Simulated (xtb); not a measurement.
CHS₂, charge +1, triplet, at a GFN2-xTB geometry of the parent state (a higher spin typed on purpose: for a closed-shell molecule this is an excited state); GFN0-xTB (xtb).

Input for xtb:
```
$ xtb mol.xyz --gfn 0 --chrg 1 --uhf 2 --json

# file mol.xyz
4

S      1.58430704    -0.26785357     0.12175310
C      0.08573192    -0.03360156     0.03376535
S     -1.49657898     0.30561906    -0.18982270
H     -1.91804046    -0.40263843     0.88652151
```

It wrote (shortened):

```
   ID    Z sym.   atoms
    1   16 S      1, 3
    2    6 C      2
    3    1 H      4

           -------------------------------------------------
          |                Calculation Setup                |
           -------------------------------------------------

           -------------------------------------------------
          |                 G F N 0 - x T B                 |
           -------------------------------------------------

          ...................................................
          :                      SETUP                      :
          :.................................................:
          :  # basis functions                  26          :
          :  # atomic orbitals                  24          :
          :  # shells                           10          :
          :  # electrons                        16          :
          :  electronic temp.          300.0000000     K    :
          :  accuracy                    1.0000000          :
          :  -> integral cutoff          0.2500000E+02      :
          :  -> integral neglect         0.1000000E-07      :
          ...................................................

         :::::::::::::::::::::::::::::::::::::::::::::::::::::
         ::                     SUMMARY                     ::
         :::::::::::::::::::::::::::::::::::::::::::::::::::::
         :: total energy              -7.227255953398 Eh    ::
         :: gradient norm              0.088741493749 Eh/a0 ::
         :: HOMO-LUMO gap              0.665832390411 eV    ::
         ::.................................................::
         :: H0 energy                 -8.742741516448 Eh    ::
         :: repulsion energy           0.084010214694 Eh    ::
         :: electrostat energy         1.432219325400 Eh    ::
         :: -> Gsolv                   0.000000000000 Eh    ::
         ::    -> Gsasa                0.000000000000 Eh    ::
         ::    -> Gshift               0.000000000000 Eh    ::
         :: dispersion energy         -0.000743977044 Eh    ::
         :: short-range corr.          0.000000000000 Eh    ::
         :: add. restraining           0.000000000000 Eh    ::
         :: total charge               1.000000000000 e     ::
         :::::::::::::::::::::::::::::::::::::::::::::::::::::

           -------------------------------------------------
          |                Property Printout                |
[...]
        13                         -0.1118992              -3.0449
        14                         -0.0830119              -2.2589
        15                         -0.0382659              -1.0413
        16                         -0.0374990              -1.0204
        17                         -0.0357718              -0.9734
        18                         -0.0290557              -0.7906
        19                         -0.0284721              -0.7748
        20                          0.1727895               4.7018
       ...                                ...                  ...
        24                          1.3070583              35.5669
      -------------------------------------------------------------
                  HL-Gap            0.0244689 Eh            0.6658 eV
             Fermi-level            0.0000000 Eh            0.0000 eV

     #   Z          covCN         q      C6AA      α(0)
     1  16 S        1.023     0.365   125.128    18.923
     2   6 C        1.952     0.075    29.690     8.789
     3  16 S        1.943     0.325   126.154    18.937
     4   1 H        0.921     0.235     0.940     1.516

 Mol. C6AA /au·bohr⁶  :        831.021962
 Mol. C8AA /au·bohr⁸  :      35924.764757
 Mol. α(0) /au        :         48.165229

Wiberg/Mayer (AO) data.
largest (>0.10) Wiberg bond orders for each atom

 ---------------------------------------------------------------------------
     #   Z sym  total        # sym  WBO       # sym  WBO       # sym  WBO
 ---------------------------------------------------------------------------
     1  16 S    2.519 --     2 C    2.115     3 S    0.375
     2   6 C    3.676 --     1 S    2.115     3 S    1.532
     3  16 S    2.832 --     2 C    1.532     4 H    0.925     1 S    0.375
     4   1 H    0.982 --     3 S    0.925
 ---------------------------------------------------------------------------

Topologies differ in total number of bonds
Writing topology from bond orders to xtbtopo.mol

 dipole moment from electron density (au)
     X       Y       Z
  -1.8222   0.1963   0.0189  total (Debye):    4.659

           -------------------------------------------------
          | TOTAL ENERGY               -7.227255953398 Eh   |
          | GRADIENT NORM               0.088741493749 Eh/α |
          | HOMO-LUMO GAP               0.665832390411 eV   |
           -------------------------------------------------

normal termination of xtb
```
